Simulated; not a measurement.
Someone meant to run SVWN5/STO-3G run with an electronic-structure code on C5H15Si2Te, charge +1, singlet, at a GFN2-xTB geometry (a state made from the parent by changing its charge) (all electrons, no relativity).

Input for the program:
Input:
```yaml
crystal:
  periodic: [false, false, false]
  atoms:
    - {symbol: C, position_ang: [1.95084803, 2.23945495, 0.80969155]}
    - {symbol: Si, position_ang: [1.99250483, 0.39831355, 0.36694922]}
    - {symbol: C, position_ang: [3.74316667, -0.30208848, 0.42587202]}
    - {symbol: Te, position_ang: [0.16387073, -1.07846258, -0.23598735]}
    - {symbol: Si, position_ang: [-1.89728743, 0.59387950, -0.11481422]}
    - {symbol: C, position_ang: [-1.50849125, 1.97806375, -1.35965234]}
    - {symbol: C, position_ang: [-3.32893433, -0.52916364, -0.63939321]}
    - {symbol: C, position_ang: [-1.98695200, 1.16253066, 1.69752908]}
    - {symbol: H, position_ang: [0.93882288, 2.62797331, 0.88741374]}
    - {symbol: H, position_ang: [2.47401107, 2.82694245, 0.05725821]}
    - {symbol: H, position_ang: [2.45010685, 2.42053276, 1.75999029]}
    - {symbol: H, position_ang: [4.41328243, 0.25578786, -0.22573038]}
    - {symbol: H, position_ang: [4.15229768, -0.24944174, 1.43314636]}
    - {symbol: H, position_ang: [3.76534205, -1.34339194, 0.11368850]}
    - {symbol: H, position_ang: [-1.33014580, 1.57435102, -2.35255237]}
    - {symbol: H, position_ang: [-0.63912404, 2.56655930, -1.08128800]}
    - {symbol: H, position_ang: [-2.35035908, 2.65948820, -1.43500874]}
    - {symbol: H, position_ang: [-3.44089075, -1.37546140, 0.03382252]}
    - {symbol: H, position_ang: [-4.26926024, 0.01511968, -0.63743018]}
    - {symbol: H, position_ang: [-3.18190932, -0.92202446, -1.64240026]}
    - {symbol: H, position_ang: [-2.85232387, 1.80084632, 1.84739235]}
    - {symbol: H, position_ang: [-2.09068546, 0.31477122, 2.36927122]}
    - {symbol: H, position_ang: [-1.11130901, 1.72451573, 2.00959583]}
basis:
  gaussian:
    orbitals: STO-3G
hamiltonian:
  xc: {name: SVWN5}
total_charge: 2
```

The log (banner, timings and long lists left out):

```
Functional definition: SVWN5
1048 factors; integrals over basis functions are off by at most 4.2e-5 eV
mean field evaluation 1: about -198852.4587 eV, gradient 4.8e1 eV
mean field evaluation 2: about -198852.2673 eV, gradient 4.8e1 eV
mean field evaluation 4: about -198847.0689 eV, gradient 4.4e1 eV
mean field evaluation 8: about -198859.8175 eV, gradient 5.4e0 eV
mean field evaluation 16: about -198860.0385 eV, gradient 4.1e0 eV
mean field evaluation 32: about -198860.2695 eV, gradient 2.4e-6 eV
mean field evaluation 64: about -198860.1879 eV, gradient 3.5e0 eV
mean field evaluation 96: about -198784.0275 eV, gradient 7.2e1 eV
mean field -198860.26949215 eV, -7307.9801115044 hartree, gradient 2.4e-6 eV, S^2 0.750000; 10 other end points of the search recorded, 0 dependent functions left out
reference -198860.26953329 eV, -7307.9801130166 hartree; 62, 61 occupied and 23, 24 virtual orbitals, 1048 factors
Total energy: -198860.26953329 eV, -7307.9801130166 hartree
```

**Question.** What went wrong, and how is it mended?

**Answer.** The charge was typed as 2. The run ends without an error, but with the wrong result: -7307.98011 Eh against -7308.40609 Eh for the correct input (267.3 kcal/mol). Signs: <S^2> 0.75 in place of 0.00. Mend: total_charge 1.
```diff
   xc: {name: SVWN5}
-total_charge: 2
+total_charge: 1
```
